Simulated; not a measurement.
Total energies of MoO2(CH2SiH3)2 (C₂H₁₀MoO₂Si₂) from the program at PBE0-D4/def2-TZVP, gas phase (1 Eh = 27.2114 eV = 2625.5 kJ/mol). The reference geometry is relaxed at PBE-D4/def2-SVP.

```
                 state                    geometry  energy (Eh)
      charge 0 singlet                   reference   -879.56074
      charge 1 doublet                   reference   -879.19001
      charge 1 doublet  relaxed at PBE-D4/def2-SVP   -879.19805
 free Mo atom (septet)                           –    -68.10433
 free O atom (triplet)                           –    -75.01860
 free C atom (triplet)                           –    -37.80537
free Si atom (triplet)                           –   -289.24943
 free H atom (doublet)                           –     -0.50104
```

In the def2 sets Mo takes a core potential; there is no spin–orbit coupling.

(1) Work out the vertical ionisation energy to the doublet.

(2) How much does the charge 1 doublet relax, and what is the adiabatic ionisation energy?

(3) What is the binding energy per atom against free atoms?

(1) E(charge 1 doublet) − E(charge 0 singlet) = -879.19001 − (-879.56074) = 0.37073 Eh = 10.09 eV. For comparison, −ε of the highest occupied level is 8.49 eV at this level, 1.60 eV less.

(2) Relaxation: -879.19001 − (-879.19805) = 0.00804 Eh = 0.22 eV. Adiabatic ionisation energy: 0.36269 Eh = 9.87 eV, without zero-point energy. 

(3) Atoms: 1 × (-68.10433) + 2 × (-75.01860) + 2 × (-37.80537) + 2 × (-289.24943) + 10 × (-0.50104) = -877.26153 Eh. Binding: -877.26153 − (-879.56074) = 2.29921 Eh = 62.56 eV, or 3.68 eV for each of 17 atoms (no zero-point energy, no counterpoise term).

Time and hardware: 3 timed runs behind this (PBE0-D4/def2-TZVP single point; inputs of 17 atoms) needed 9 to 37 s of wall time each, on 4 threads of Arm Neoverse V2. Launch command: `dft run in.yaml --threads 4 --pin off --events-out ev --progress --plain --max-ram 4787MiB`. The hosts were shared, and the program was a development build.
